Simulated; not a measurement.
Consider the germylene formation by 1,1-elimination: `C[C](F)(Cl)[GeH3]` → `CC(F)Cl` + `[GeH2]`.

Calculated with an electronic-structure code (gas phase, PBE0-D4/def2-TZVP geometries, no zero-point term in ΔE). CCSD(T)/CBS adds triple-zeta CCSD(T) − MP2 to the extrapolated MP2 energy (def2 sets, frozen cores). Functionals use def2-TZVPP. B3LYP here is the variant with VWN-RPA as its local correlation; programs differ in this. For Ge outer-core shells are correlated without core-valence functions, which leaves a few kJ/mol of doubt a bond. Scalar relativity is left out up to krypton.

```csv
level,ΔE (kJ/mol),difference from CCSD(T)/CBS
PBE-D4,136.8,-3.8
r2SCAN-D4,150.6,10.0
PBE0-D4,141.5,0.9
B3LYP-D4,120.9,-19.7
ωB97X-V,142.2,1.6
ωB97M-V,129.2,-11.4
B2PLYP,125.1,-15.5
PBE,126.4,-14.2
r2SCAN,148.0,7.4
PBE0,132.4,-8.2
B3LYP,104.1,-36.5
HF/def2-TZVPP,94.1,-46.5
MP2/def2-TZVPP,159.4,18.8
SCS-MP2/def2-TZVPP,142.5,1.9
CCSD/def2-TZVPP,134.4,-6.2
CCSD(T)/def2-TZVPP,142.3,1.7
HF/def2-QZVPP,92.8,-47.8
MP2/def2-QZVPP,158.0,17.4
SCS-MP2/def2-QZVPP,141.7,1.1
HF/CBS(def2),92.7,-47.9
MP2/CBS(def2),157.7,17.1
CCSD/CBS(def2),132.7,-7.9
CCSD(T)/CBS,140.6,0
```

Largest T1 diagnostic among the species: 0.012.

From PBE to PBE0 (25 % exact exchange), in def2-TZVPP and without D4, ΔE moves by +6.0 kJ/mol. In def2-TZVPP, CCSD(T) changes the Hartree–Fock value by +48.3 kJ/mol (the triples alone add +7.9 kJ/mol) and MP2 changes it by +65.3 kJ/mol. The D4 term adds +16.8 kJ/mol with B3LYP and +9.0 kJ/mol with PBE0; it sums over pairs of atoms, weighted by their polarisabilities, and B3LYP, whose exchange is more repulsive, gets the larger term.

CCSD(T)/CBS has its own doubt, a few kJ/mol and more with outer-core shells, so smaller differences from it don't rank the levels.

Wall-clock times of runs on species here (3 to 11 atoms): PBE-D4/def2-TZVPP single point (3 runs), 0.6 to 5.5 s each; B97M-V/def2-TZVPP single point (2 runs), 1.7 to 6 s each; wB97M-V/def2-TZVPP single point (3 runs), 2 to 29 s each; PBE0-D4/def2-TZVP vibrational analysis (2 runs), 3 to 86 s each. They ran on 2 threads of AMD EPYC 7R13 (where recorded). Some hosts were shared with other jobs. The program was a development build.
